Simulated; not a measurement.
Reactions of C2H9BGe (`CC[BH][GeH3]`).

Isolated molecules relaxed with PBE0-D4/def2-TZVP; ΔE leaves out vibrations. CCSD(T)/CBS is the MP2 limit (def2-TZVPP, def2-QZVPP) plus CCSD(T) − MP2 in def2-TZVPP, frozen cores. This one scheme is used for every species. Functionals use def2-TZVPP. For Ge outer-core shells are correlated without core-valence functions, which leaves a few kJ/mol of doubt a bond. Scalar relativity is left out up to krypton. Each species was taken in one conformer, which may not be the lowest.

```json
{"reaction": "`CC[BH][GeH3]` + H₂S → `CCBS` + GeH₄", "B2PLYP (kcal/mol)": "-26.3", "MP2/CBS(def2) (kcal/mol)": "-25.6", "ωB97M-V (kcal/mol)": "-25.4"}
{"reaction": "`CC[BH][GeH3]` + `FCS` → `CCBS` + `F[CH2][GeH3]`", "B2PLYP (kcal/mol)": "-28.6", "MP2/CBS(def2) (kcal/mol)": "-28.5", "ωB97M-V (kcal/mol)": "-27.6"}
{"reaction": "`CC[BH][GeH3]` + `C=CCO[SiH3]` → `C=C[CH2][GeH3]` + `CCBO[SiH3]`", "B2PLYP (kcal/mol)": "-54.3", "MP2/CBS(def2) (kcal/mol)": "-56.2", "ωB97M-V (kcal/mol)": "-53.3"}
{"reaction": "`CC[BH][GeH3]` + `BC` → `BCBCC` + GeH₄", "B2PLYP (kcal/mol)": "-7.3", "MP2/CBS(def2) (kcal/mol)": "-7.0", "ωB97M-V (kcal/mol)": "-7.7"}
{"reaction": "`CC[BH][GeH3]` + `CNC` → `CN(C)C` + `C[BH][GeH3]`", "B2PLYP (kcal/mol)": "1.5", "MP2/CBS(def2) (kcal/mol)": "1.7", "ωB97M-V (kcal/mol)": "1.8"}
```

Give the CCSD(T)/CBS values in the same order. (Estimate.)

Computed: -24.3, -27.3, -53.5, -6.3, 2.0 kcal/mol.

Largest T1 diagnostic: 0.012, for `CCBS`.

Wall-clock times of runs on species here (3 to 15 atoms): PBE0-D4/def2-TZVPP single point (14 runs), 0.25 to 4.3 s each; wB97M-V/def2-TZVPP single point (14 runs), 0.7 to 16 s each; MP2/def2-QZVPP single point (10 runs), 7 to 43 s each; PBE0-D4/def2-TZVP vibrational analysis (12 runs), 2.9 s to 4.3 min each. They ran on 2 to 4 threads of Arm Neoverse V1 or Intel Xeon Platinum 8488C (where recorded). Some hosts were shared with other jobs. The program was a development build.
